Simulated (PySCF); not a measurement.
These compounds are isomers of formula C9H9N3.

A. `InChI=1S/C9H9N3/c1-8-2-4-9(5-3-8)12-10-6-7-11-12/h2-7H,1H3`
B. SMILES n1(-c2cccc(C)c2)cnnc1
C. SMILES n12c(ccc(C3CC3)c1)cnn2
D. `InChI=1S/C9H9N3/c1-3-8-9-6-4-5-7(2)12(9)11-10-8/h3-6H,1H2,2H3`
E. SMILES N1=CC=NN1C1=CC=CC=C1C
F. `InChI=1S/C9H9N3/c1-12-7-10-11-9(12)8-5-3-2-4-6-8/h2-7H,1H3`

Spectrum 1. 1H NMR (300 MHz, computed): δ 8.22 (s, 1H), 8.15 (m, 1H), 7.93 (d, 1H), 7.43 (d, 1H), 1.73 (m, 1H), 1.30 (m, 2H), 0.82 (m, 2H). 13C{1H} NMR (computed): δ 140.0 (C), 139.0 (C), 131.8 (CH), 128.8 (CH), 122.7 (CH), 121.0 (CH), 17.0 (CH2), 16.3 (CH).

Spectrum 2. 1H NMR (300 MHz, computed): δ 9.21 (d, 1H), 7.88 (s, 2H), 7.66 (m, 1H), 7.61 (m, 1H), 7.50 (m, 1H), 3.10 (s, 3H). 13C{1H} NMR (computed): δ 141.0 (C), 138.7 (CH), 137.3 (CH), 135.0 (C), 133.1 (CH), 132.1 (CH), 126.9 (CH), 28.4 (CH3).

Spectrum 3. 1H NMR (300 MHz, computed): δ 8.10 (d, 2H), 7.92 (s, 1H), 7.84 (m, 2H), 7.77 (m, 1H), 3.86 (s, 3H). 13C{1H} NMR (computed): δ 158.7 (C), 148.1 (CH), 134.6 (CH), 134.5 (CH), 134.1 (CH), 133.5 (C), 32.5 (CH3).

Spectrum 4. 1H NMR (300 MHz, computed): δ 8.67 (d, 2H), 7.82 (s, 2H), 7.59 (d, 2H), 2.54 (s, 3H). 13C{1H} NMR (computed): δ 143.0 (C), 141.4 (C), 139.4 (CH), 134.8 (CH), 124.0 (CH), 23.9 (CH3).

Spectrum 5. 1H NMR (300 MHz, computed): δ 7.86 (d, 1H), 7.37 (m, 1H), 7.28 (m, 1H), 7.12 (m, 1H), 6.96 (d, 1H), 5.78 (m, 1H), 3.03 (s, 3H). 13C{1H} NMR (computed): δ 141.6 (C), 141.3 (C), 137.7 (C), 130.1 (CH), 129.2 (CH), 121.3 (CH2), 120.2 (CH), 117.7 (CH), 20.7 (CH3).

Spectrum 6. 1H NMR (300 MHz, computed): δ 8.23 (s, 2H), 7.77 (m, 1H), 7.53 (d, 1H), 7.47 (s, 1H), 7.45 (d, 1H), 2.63 (s, 3H). 13C{1H} NMR (computed): δ 146.9 (C), 143.3 (CH), 140.8 (C), 135.9 (CH), 133.7 (CH), 126.6 (CH), 122.7 (CH), 24.1 (CH3).

Averaged over atoms made equivalent by symmetry, fast rotation or ring inversion, no solvent, one conformer, non-relativistic Hamiltonian. Shieldings: GIAO PBE0/pcSseg-1; geometry from GFN2-xTB; PySCF 2.14.0 with density-fitted response routines.

Shifts are taken against calculated references (same method and geometry level): TMS for 1H, 13C. Where no couplings were computed, multiplicities follow the n + 1 count of equivalent neighbours, and m marks all less simple cases (inequivalent or close neighbours, rings, F or P nearby). Shifts are as computed. Against solution values, carbons near 30 ppm lie about +3 ppm off and those near 130 ppm about +5 ppm. Of 1211 compounds with measured shifts, 218 miss one by over three times the rms of a fit or turn the order of signals round; such compounds aren't used in these exercises.

Question: Which spectrum belongs to which compound?

Answer: 1–C, 2–E, 3–F, 4–A, 5–D, 6–B.

- Spectrum 1 (C): 8 13C signals; δC 131.8 is an aromatic CH; δC 17.0 is a three-membered-ring carbon.
- Spectrum 2 (E): 8 13C signals; δC 141.0 is an aromatic carbon bearing nitrogen; δC 137.3 is an aromatic CH.
- Spectrum 3 (F): 7 13C signals; δC 134.6 is an aromatic CH; δC 134.5 is an aromatic CH.
- Spectrum 4 (A): 6 13C signals; δC 141.4 is an aromatic carbon bearing nitrogen; δC 134.8 is an aromatic CH.
- Spectrum 5 (D): 9 13C signals; δC 130.1 is an alkene CH; δC 129.2 is an aromatic CH.
- Spectrum 6 (B): 8 13C signals; δC 140.8 is an aromatic carbon bearing nitrogen; δC 135.9 is an aromatic CH.

Timing: 6 timed runs behind this (PBE0/pcSseg-1 NMR shielding; inputs of 21 atoms) needed 52 s to 2.5 min of wall time each (median 1.9 min), on one thread of various Arm Neoverse processors (where recorded). Some hosts were shared with other jobs, which can slow a run.
